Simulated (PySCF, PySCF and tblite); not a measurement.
A run on one conformer of C₈H₁₅F, numbered as in [CH3:1][CH:2]([CH3:3])/[CH:4]=[CH:5]\[C@H:6]([CH3:7])[CH2:8][F:9], from an ensemble study. The sound level was wB97X-D/6-31G* on GFN2-xTB geometries.

Input:

```
{"job": {"xc": "HF", "basis": "6-31G*", "gauge": [3, 0, 0], "kind": "nmr", "pop": false}, "charge": 0, "multiplicity": 1}
C     -2.514919     0.917483     0.590847
C     -1.561817    -0.240617     0.285693
C     -2.349873    -1.524650     0.018989
C     -0.734088     0.099121    -0.917948
C      0.576123     0.276115    -0.986169
C      1.572726     0.188227     0.132852
C      2.391679     1.477332     0.221330
C      2.491532    -1.009354    -0.118427
F      3.335348    -1.205497     0.949248
H     -3.171456     1.102302    -0.256875
H     -3.128589     0.684871     1.458224
H     -1.954044     1.826553     0.796093
H     -0.921145    -0.402815     1.155989
H     -2.952612    -1.785907     0.885865
H     -3.012177    -1.394213    -0.834396
H     -1.673470    -2.349759    -0.193366
H     -1.316080     0.212472    -1.824820
H      1.019888     0.520462    -1.943955
H      1.070535     0.026267     1.089620
H      2.892483     1.677194    -0.724020
H      3.143754     1.388587     1.001648
H      1.743150     2.318390     0.454066
H      1.914786    -1.932712    -0.236763
H      3.126532    -0.850087    -0.996168
```

Command: OMP_NUM_THREADS=1 python ens_run.py task.json out

Output:

```
final grid: 181848 points
cycle   1  E = -410.9656860698  dE =  1.797e+00  |g| = 6.535e-01  |ddm| = 3.988e+00
cycle   2  E = -411.0714963973  dE = -1.058e-01  |g| = 3.160e-01  |ddm| = 7.514e-01
cycle   3  E = -411.0897895690  dE = -1.829e-02  |g| = 8.374e-02  |ddm| = 2.684e-01
cycle   4  E = -411.0917444808  dE = -1.955e-03  |g| = 1.164e-02  |ddm| = 1.053e-01
cycle   5  E = -411.0917856274  dE = -4.115e-05  |g| = 3.804e-03  |ddm| = 1.784e-02
cycle   6  E = -411.0917909304  dE = -5.303e-06  |g| = 1.249e-03  |ddm| = 5.721e-03
cycle   7  E = -411.0917915626  dE = -6.322e-07  |g| = 3.975e-04  |ddm| = 1.997e-03
cycle   8  E = -411.0917916278  dE = -6.519e-08  |g| = 8.970e-05  |ddm| = 6.606e-04
cycle   9  E = -411.0917916328  dE = -5.009e-09  |g| = 2.516e-05  |ddm| = 2.027e-04
cycle  10  E = -411.0917916331  dE = -3.032e-10  |g| = 8.658e-06  |ddm| = 4.569e-05
converged SCF energy = -411.0917916331

GIAO shielding tensors (ppm)
atom      isotropic    diamagn.    paramagn.     s11        s22        s33       span
  0 C      189.296     236.537     -47.241    154.721    169.903    243.265     88.544
  1 C      250.419     453.720    -203.301    232.242    256.265    262.750     30.508
  2 C      191.862     246.661     -54.800    158.556    172.509    244.520     85.964
  3 C      126.098     399.400    -273.302      9.864    118.191    250.240    240.376
  4 C      158.682     501.111    -342.429     76.635    135.451    263.960    187.325
  5 C      271.335     526.517    -255.182    241.208    268.397    304.402     63.194
  6 C      247.239     426.541    -179.302    221.090    257.456    263.172     42.082
  7 C      200.479     478.490    -278.012    171.988    190.570    238.877     66.889
  8 F      461.463     577.522    -116.059    413.783    479.897    490.710     76.927
  9 H      -67.006    -198.238     131.232   -169.483   -126.547     95.012    264.495
 10 H      -70.726    -203.279     132.553   -170.023   -135.221     93.068    263.091
 11 H       70.129     121.791     -51.662    -49.762     81.642    178.508    228.271
 12 H      120.113     275.440    -155.327      4.489    145.209    210.642    206.153
 13 H      -68.025    -195.243     127.218   -166.785   -131.574     94.285    261.071
 14 H      -66.067    -193.954     127.887   -167.779   -125.527     95.104    262.882
 15 H       77.687     142.370     -64.682    -42.596     92.640    183.019    225.615
 16 H      -27.602     -68.811      41.209   -135.321    -50.256    102.772    238.093
 17 H       67.600     140.196     -72.596    -17.601     72.873    147.528    165.129
 18 H       71.470     163.163     -91.693     19.654     61.623    133.132    113.478
 19 H       69.149     142.211     -73.061     35.950     60.898    110.599     74.649
 20 H       70.938     148.071     -77.133     33.814     69.754    109.247     75.433
 21 H       22.837      35.420     -12.583    -26.597     10.855     84.253    110.850
 22 H       39.048      82.901     -43.854     -8.675     33.304     92.514    101.189
 23 H       77.955     174.549     -96.594     49.981     71.450    112.433     62.452
```

**Question.** What is wrong with this calculation?

**Answer.** The setting at fault: common gauge origin in a small basis. (The functional also differs from the sound level's.) The calculation finished and met its thresholds.

Timing: 3 timed runs behind this (inputs of 24 atoms) took 5.5 s to 2.6 min of wall time each, on one thread of Arm Neoverse V1. Of these: common gauge origin HF/6-31G* NMR shielding in PySCF, 5.5 s. The hosts were shared with other jobs, which can slow a run.
